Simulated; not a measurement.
All-electron atom: Pa LXXXIII in [He] 2s2 2p5.

Method: scalar-relativistic Kohn-Sham, SCAN, spin-polarised, spherical densities, finite nucleus; open shells are filled with parallel spins first (spin-orbit coupling, left out, can overturn this in heavy ions); meta-GGA in the generalised Kohn-Sham scheme; Fermi nuclear charge, rms radius 5.6995 fm; computed with a radial shooting solver on a logarithmic mesh with Libxc functionals.

Energy parts (Ry):
total: -33398.8126
kinetic: 41572.9557
electron-nucleus: -76394.6945
Hartree: 1751.5346
exchange-correlation: -328.6083

Orbitals (lengths in bohr, moments of r in powers of bohr):
\begin{tabular}{lrrr}
orbital & occ. & eigenvalue (Ry) & <1/r> \\ \hline
1s up & 1 & -8964.437 & 120.3 \\
1s down & 1 & -8962.613 & 120.4 \\
2s up & 1 & -2159.408 & 28.90 \\
2s down & 1 & -2156.477 & 28.88 \\
2p up & 3 & -1906.803 & 24.29 \\
2p down & 2 & -1903.427 & 24.27 \\
\end{tabular}

The highest occupied level is 2p down at -25897 eV. Spin moment in Bohr magnetons: 1. The spin density at the nucleus is -172.0 e/bohr^3 (1s -801.0, 2s 629.0). Summed over all electrons, <r^2> = 0.02537 bohr^2, which gives a Langevin (diamagnetic) susceptibility term of -0.0201 x 10^-6 cm^3/mol. The electron density at the nucleus is 6.081e+06 e/bohr^3 (large components only). The density falls to 0.001 e/bohr^3 at r = 0.25 bohr. For comparison, the ionisation energy in NIST's Atomic Spectra Database is 25080 eV (theoretical). In exact Kohn-Sham theory the highest level is minus the ionisation energy, but local and semilocal functionals leave it too shallow, through self-interaction and a potential that decays too fast; potentials with the right tail come closer.

The calculation behind this took 0.07 s of wall time on one thread (processor not recorded).
